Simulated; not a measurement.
Results of the Gaussian-basis code of the program.

A structure relaxed at PBE0-D4/def2-TZVP, charge 0, multiplicity 1:

```xyz
9

B    -1.191   -0.036   -0.427
C     0.058    0.951   -0.239
Ge    0.851   -0.672    0.496
O    -0.839   -1.264    0.038
H    -2.278    0.183   -0.884
H    -0.083    1.778    0.458
H     0.507    1.337   -1.154
H     1.065   -0.822    2.011
H     1.911   -1.454   -0.298
```

(1) Give its formula and SMILES.

(2) Point group (tolerance 0.08 Å, 0.16 Å for H)?

(3) Summarise the bond lengths by kind.

Answers

(1) CH5BGeO, `B1[CH2][GeH2][O]1`.

(2) Cs.

(3) 1 × B–C 1.603 Å; 1 × B–O 1.360 Å; 1 × B–H 1.200 Å; 1 × C–Ge 1.950 Å; 2 × C–H 1.091 Å; 1 × Ge–O 1.849 Å; 2 × Ge–H 1.537 Å.

Wall-clock time of a run on this molecule: PBE0-D4/def2-TZVP vibrational analysis, 2.7 min. It ran on 2 threads of Arm Neoverse V1. Shared host; development build.
